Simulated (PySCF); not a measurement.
Someone meant to run M06L/def2-SVP (PySCF) on stibine (H$_{3}$Sb), singlet, at a GFN2-xTB geometry (core potentials on Sb).

Input for PySCF:
```python
from pyscf import gto, scf, dft

mol = gto.M(
    atom='''
Sb   -0.00127204   -0.00020328    0.05505928
H    -0.86470800   -1.02953603   -0.96029863
H     1.35922110   -0.24791083   -0.90603314
''',
    basis='def2-svp',
    ecp={'Sb': 'def2-svp'},
    charge=0,
    spin=0,
    verbose=3,
)

mf = dft.RKS(mol)
mf.xc = 'm06l'
mf.kernel()
mf.analyze()
```

Output, abridged:

```
Traceback (most recent call last):
  File "input.py", line 3, in <module>
  File "site-packages/pyscf/gto/mole.py", line 119, in M
  File "site-packages/pyscf/gto/mole.py", line 2604, in build
  File "site-packages/pyscf/gto/mole.py", line 2392, in nelec
RuntimeError: Electron number 25 and spin 0 are not consistent
Note mol.spin = 2S = Nalpha - Nbeta, not 2S+1
```

Q: Find the mistake and give the fix.

A: The line of atom 3 (H) was lost. The run stops with an error: `RuntimeError: Electron number 25 and spin 0 are not consistent`. Mend: put the missing hydrogen line back.
```diff
     atom='''
-Sb   -0.00127204   -0.00020328    0.05505928
-H    -0.86470800   -1.02953603   -0.96029863
-H     1.35922110   -0.24791083   -0.90603314
+Sb   -0.001272   -0.000203    0.055059
+H    -0.864708   -1.029536   -0.960299
+H    -0.429639    1.287814   -0.941691
+H     1.359221   -0.247911   -0.906033
 ''',
```
The mended run converges to -242.18238 Eh.
